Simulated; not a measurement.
The numbers below are computed, except where a source is named.
Fr, configuration [Rn] 7p1 (not the ground configuration). Code: a radial shooting solver on a logarithmic mesh with Libxc functionals. Model: scalar-relativistic Kohn-Sham, r2SCAN, spin-polarised, spherical densities, finite nucleus; open shells are filled with parallel spins first (spin-orbit coupling, left out, can overturn this in heavy ions); meta-GGA in the generalised Kohn-Sham scheme; Fermi nuclear charge, rms radius 5.6951 fm.

Normalised radial functions P(r) = r R(r), r in bohr:

```
   r/bohr * 6s up, o 6s down, + 6p up (the largest magnitude, 0.881, reaches the edge; | marks zero, & curves that meet)
0.0009642                             +&
 0.001349                             + &
 0.001903                             + &
 0.002663                             +  &
 0.003757                             +  &
 0.005257                             |+ &
 0.007415                             |+ &
  0.01038                             | &
  0.01464                             |&+
  0.02048                            &|  +
  0.02889                         &   |   +
  0.04043                        &    |   +
  0.05703                          &  |+
   0.0798                          +  |  &
   0.1126                        +    |      &
   0.1575                          +  |  &
   0.2222                      &      |    +
   0.3109                    &        |       +
   0.4386                            +|    &
   0.6137                  +          |              &
   0.8657                      +      |&
    1.211        &                    |         +
    1.709  &                          |                      +
    2.391            &                |                    +
    3.373                       &     |          +
     4.72                            &|   +
    6.658                             &+
    9.316                             &
    13.14                             &
    18.39                             &
    25.94                             &
```

6s up: eigenvalue -30.757 eV, 5 radial nodes at r = 0.0170, 0.0690, 0.177, 0.394, 0.882 bohr, <r> = 1.77 bohr, 90 % of the charge inside 2.55 bohr. 6s down: eigenvalue -30.733 eV, 5 radial nodes at r = 0.0170, 0.0690, 0.177, 0.394, 0.882 bohr, <r> = 1.78 bohr, 90 % of the charge inside 2.55 bohr. 6p up: eigenvalue -14.113 eV, 4 radial nodes at r = 0.0641, 0.183, 0.427, 1.01 bohr, <r> = 2.24 bohr, 90 % of the charge inside 3.26 bohr.

The run behind this needed 0.54 s on one thread (processor not recorded).
